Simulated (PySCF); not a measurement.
Values are calculated unless marked as measured or tabulated.
Input of a job for NMR shieldings:

```
$ OMP_NUM_THREADS=1 python run.py task.json out

{"job": {"kind": "hnmr", "xc": "PBE0", "basis": {"default": "pcJ-1", "Sn": "dyall-v2z"}, "rel": "nr"}, "charge": 0, "multiplicity": 1}
Sn     0.014403    -0.021602    -0.133954
F      0.019811    -0.051373     1.809463
H      1.661484    -0.036100    -0.584747
H     -0.784371     1.427886    -0.558718
H     -0.836476    -1.429291    -0.594163
```

Keys: rel nr, sf, so or ecp = non-relativistic, spin-free X2C, spin–orbit X2C, core potentials. Where two scalar SCFs are printed, the second keeps all basis functions and supplies the properties. Unless the job says otherwise: screened-nuclear two-electron spin–orbit term, Gaussian nuclei, grid level 2, density fitting; us- before a basis frees its s functions. Densities at nuclei with contracted s functions are some per cent off.

Output: (geometry: PBE0-D3(BJ)/def2-SVP)

```
non-relativistic SCF
coarse grid: 20744 points
cycle   1  E = -6126.3179886978  dE = -1.725e+02  |g| = 7.078e+00  |ddm| = 2.483e+00
cycle   2  E = -6126.1224718825  dE =  1.955e-01  |g| = 2.653e+00  |ddm| = 1.610e+00
cycle   3  E = -6126.2339344478  dE = -1.115e-01  |g| = 1.774e+00  |ddm| = 1.813e+00
cycle   4  E = -6126.5668277390  dE = -3.329e-01  |g| = 2.452e-01  |ddm| = 8.457e-01
cycle   5  E = -6126.5719379184  dE = -5.110e-03  |g| = 9.080e-02  |ddm| = 1.423e-01
cycle   6  E = -6126.5728941893  dE = -9.563e-04  |g| = 1.319e-02  |ddm| = 5.593e-02
cycle   7  E = -6126.5729166524  dE = -2.246e-05  |g| = 1.026e-03  |ddm| = 7.754e-03
cycle   8  E = -6126.5729168018  dE = -1.494e-07  |g| = 1.238e-04  |ddm| = 8.339e-04
final grid: 41768 points
cycle   9  E = -6126.5730235271  dE = -2.387e-08  |g| = 3.118e-04  |ddm| = 3.016e-04
cycle  10  E = -6126.5730235261  dE =  1.030e-09  |g| = 1.471e-04  |ddm| = 1.524e-04
cycle  11  E = -6126.5730235264  dE = -3.356e-10  |g| = 1.320e-04  |ddm| = 1.461e-04
cycle  12  E = -6126.5730235285  dE = -2.073e-09  |g| = 1.855e-05  |ddm| = 7.107e-05
converged SCF energy = -6126.5730235285
check of the scalar solution
cycle   1  E = -6126.5730235284  dE = -6.127e+03  |FDS-SDF| = 1.855e-05
cycle   2  E = -6126.5730235285  dE = -3.638e-11  |FDS-SDF| = 2.290e-05
converged, E = -6126.5730235285

Field gradients (au) and densities at the nuclei (bohr^-3)
atom        Vxx        Vyy        Vzz        centre      nuclear mean
  0 Sn    -1.5551    -1.5829     3.1379      87230.788      86940.804
  1 F     -0.7436    -0.7455     1.4891        444.750        444.724
  2 H     -0.0584    -0.0604     0.1187          0.399          0.399
  3 H     -0.0581    -0.0601     0.1183          0.399          0.399
  4 H     -0.0583    -0.0602     0.1186          0.399          0.399

Core orbital energies (eV)
atom   shell        mean    spread
  0 Sn 1s       -28060.970   0.000
  0 Sn 2s        -4163.427   0.000
  0 Sn 3s         -810.874   0.000
  0 Sn 4s         -131.349   0.000
  0 Sn 5s          -16.040   0.000
  0 Sn 2p        -3892.368   0.017
  0 Sn 3p         -698.671   0.060
  0 Sn 4p          -93.499   0.108
  0 Sn 3d         -491.209   0.059
  0 Sn 4d          -30.703   0.280

Shielding tensors (ppm)
atom      isotropic    diamagn.    paramagn.     s11        s22        s33       span
  0 Sn     2732.71     5087.87    -2355.16    2588.62    2589.48    3020.02     431.40
  1 F       471.36      473.77       -2.41     422.00     495.82     496.25      74.25
  2 H        26.11       27.29       -1.18      18.10      19.76      40.48      22.38
  3 H        26.10       27.29       -1.19      18.10      19.75      40.45      22.35
  4 H        26.10       27.28       -1.18      18.09      19.76      40.46      22.37
```

Cost: 13 s wall time on 1 thread of an Arm Neoverse V2, shared host.
